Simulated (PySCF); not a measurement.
Field gradients at the hydrogen positions

C4H8Cl4OSi.
Z-matrix (Å and degrees, GFN2-xTB geometry), rows numbered from 1:
```
C 
O   1  1.4047
C   2  1.4107  1  114.03
C   3  1.5259  2  106.05  1   173.35
C   4  1.5209  3  111.06  2    80.30
Cl  5  1.7859  4  110.81  3    66.58
Si  4  1.9272  3  107.74  2   -41.05
Cl  7  2.0131  4  110.54  3   -43.13
Cl  7  2.0092  4  112.93  3    82.37
Cl  7  2.0344  4  105.87  3  -159.98
H   1  1.0964  2  111.02  3   -59.62
H   1  1.0959  2  110.99  3    61.73
H   1  1.0879  2  106.60  3  -178.93
H   3  1.0984  2  110.80  1   -65.38
H   3  1.0998  2  109.96  1    54.28
H   4  1.0929  3  108.96  2  -160.53
H   5  1.0888  4  110.87  3   -52.00
H   5  1.0897  4  111.57  3  -175.06
```

Level: PBE0/pcSseg-1 (PySCF, non-relativistic); Q(2H) = 0.00286 b; rigid geometry, the same for H and D, with no vibrational averaging.

**Question.** Rank these positions by the coupling χzz of a deuteron there, largest first.
A. H16 (methine hydrogen)
B. H14 (methylene hydrogen)
C. H13 (methyl hydrogen)
D. H11 (methyl hydrogen)

**Answer.** C (206 kHz), A (202 kHz), D (195 kHz), B (188 kHz).

**Question.** What are Vzz, η and χzz (234.96 MHz × Q × Vzz) at all hydrogens?

**Answer.** 
```tsv
atom	bonded to	bond length (Å)	Vzz (au)	η	χzz (kHz)
H11	C1	1.096	0.2897	0.08	195
H12	C1	1.096	0.2912	0.08	196
H13	C1	1.088	0.3065	0.07	206
H14	C3	1.098	0.2802	0.05	188
H15	C3	1.100	0.2804	0.07	188
H16	C4	1.093	0.3001	0.03	202
H17	C5	1.089	0.2970	0.06	200
H18	C5	1.090	0.2983	0.07	200
```

**Question.** How does χzz go with the bond length over the 8 C–H bonds?

**Answer.** A straight-line fit has a slope of -12.6 kHz for each 0.01 Å, with a correlation coefficient of -0.92, over lengths from 1.088 to 1.100 Å. The longer bonds have the smaller couplings here.

The structure is a single GFN2-xTB conformer in the gas phase; no vibrational or solvent corrections. GFN2-xTB bond lengths can be off by several hundredths of an ångström, more for odd bonds, and the gradients follow them. The basis is small and wasn't made for field gradients, so the couplings can be 20 % off.

The PBE0/pcSseg-1 NMR shielding run behind this (18 atoms in its input) took 2 min of wall time on one thread of Arm Neoverse N1, with a peak memory of 1.2 GiB. The host was shared with other jobs, which can slow a run.
